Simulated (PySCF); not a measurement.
**Energy of Rn²⁺ (radon, charge +2) between two integer charges**

The 6p beta orbital of [Xe] 4f14 5d10 6s2 6p4 is emptied in steps (occupation f), with all orbitals relaxed, ending at [Xe] 4f14 5d10 6s2 6p3. Calculation: PySCF 2.14, in def2-TZVPPD with the def2 core potential (60 electrons); a scalar-relativistic core potential. The exact energy is a straight line in f; departures are measured from the line between the end points of the same method.

| f | UHF (eV) | LDA (eV) | PBE (eV) | PBE0 (eV) | r2SCAN (eV) | LC-wPBE (eV) | BHandHLYP (eV) | wB97X (eV) | HSE06 (eV) | r2SCAN0 (eV) |
| --- | --- | --- | --- | --- | --- | --- | --- | --- | --- | --- |
| 1 | 0.000 | 0.000 | 0.000 | 0.000 | 0.000 | 0.000 | 0.000 | 0.000 | 0.000 | 0.000 |
| 0.8 | 0.097 | -0.745 | -0.720 | -0.518 | -0.658 | -0.074 | -0.344 | -0.183 | -0.590 | -0.477 |
| 0.6 | 0.143 | -1.117 | -1.079 | -0.775 | -0.973 | -0.108 | -0.519 | -0.285 | -0.884 | -0.705 |
| 0.4 | 0.141 | -1.117 | -1.078 | -0.773 | -0.953 | -0.105 | -0.523 | -0.297 | -0.882 | -0.689 |
| 0.2 | 0.093 | -0.744 | -0.718 | -0.514 | -0.617 | -0.067 | -0.353 | -0.205 | -0.585 | -0.444 |
| 0 | 0.000 | 0.000 | 0.000 | 0.000 | 0.000 | 0.000 | 0.000 | 0.000 | 0.000 | 0.000 |

```json
{"method": "UHF", "E(f=0) − E(f=1) (eV)": "27.539", "−ε at f=1 (eV)": "28.153", "−ε at f=0.4 (eV)": "27.412"}
{"method": "LDA", "E(f=0) − E(f=1) (eV)": "29.052", "−ε at f=1 (eV)": "24.402", "−ε at f=0.4 (eV)": "29.987"}
{"method": "PBE", "E(f=0) − E(f=1) (eV)": "28.680", "−ε at f=1 (eV)": "24.180", "−ε at f=0.4 (eV)": "29.584"}
{"method": "PBE0", "E(f=0) − E(f=1) (eV)": "28.687", "−ε at f=1 (eV)": "25.444", "−ε at f=0.4 (eV)": "29.342"}
{"method": "r2SCAN", "E(f=0) − E(f=1) (eV)": "28.619", "−ε at f=1 (eV)": "24.461", "−ε at f=0.4 (eV)": "29.531"}
{"method": "LC-wPBE", "E(f=0) − E(f=1) (eV)": "28.764", "−ε at f=1 (eV)": "28.291", "−ε at f=0.4 (eV)": "28.870"}
{"method": "BHandHLYP", "E(f=0) − E(f=1) (eV)": "28.715", "−ε at f=1 (eV)": "26.577", "−ε at f=0.4 (eV)": "29.125"}
{"method": "wB97X", "E(f=0) − E(f=1) (eV)": "28.940", "−ε at f=1 (eV)": "27.833", "−ε at f=0.4 (eV)": "29.129"}
{"method": "HSE06", "E(f=0) − E(f=1) (eV)": "28.721", "−ε at f=1 (eV)": "25.030", "−ε at f=0.4 (eV)": "29.471"}
{"method": "r2SCAN0", "E(f=0) − E(f=1) (eV)": "28.660", "−ε at f=1 (eV)": "25.640", "−ε at f=0.4 (eV)": "29.327"}
```

Orbital energy along the path (eV):

| f | UHF | LDA | PBE | PBE0 | r2SCAN | LC-wPBE | BHandHLYP | wB97X | HSE06 | r2SCAN0 |
| --- | --- | --- | --- | --- | --- | --- | --- | --- | --- | --- |
| 1 | -28.153 | -24.402 | -24.180 | -25.444 | -24.461 | -28.291 | -26.577 | -27.833 | -25.030 | -25.640 |
| 0.8 | -27.895 | -26.258 | -25.983 | -26.751 | -26.190 | -28.495 | -27.416 | -28.220 | -26.510 | -26.902 |
| 0.6 | -27.648 | -28.121 | -27.786 | -28.052 | -27.891 | -28.690 | -28.264 | -28.646 | -27.992 | -28.139 |
| 0.4 | -27.412 | -29.987 | -29.584 | -29.342 | -29.531 | -28.870 | -29.125 | -29.129 | -29.471 | -29.327 |
| 0.2 | -27.185 | -31.847 | -31.375 | -30.621 | -31.044 | -29.027 | -30.014 | -29.686 | -30.930 | -30.414 |
| 0 | -26.967 | -33.692 | -33.158 | -31.888 | -32.278 | -29.171 | -30.955 | -30.172 | -32.347 | -31.279 |

Reference removal energy between the ground levels: 29.4 ± 1 eV (semi-empirical (NIST evaluation); NIST Atomic Spectra Database, ionization energies). The calculation has no spin-orbit coupling. UHF lacks correlation.

Time and hardware: 10 timed runs behind this needed 0.63 to 14 s of wall time each (median 6.9 s), on one thread of Arm Neoverse V2. The hosts were shared with other jobs.
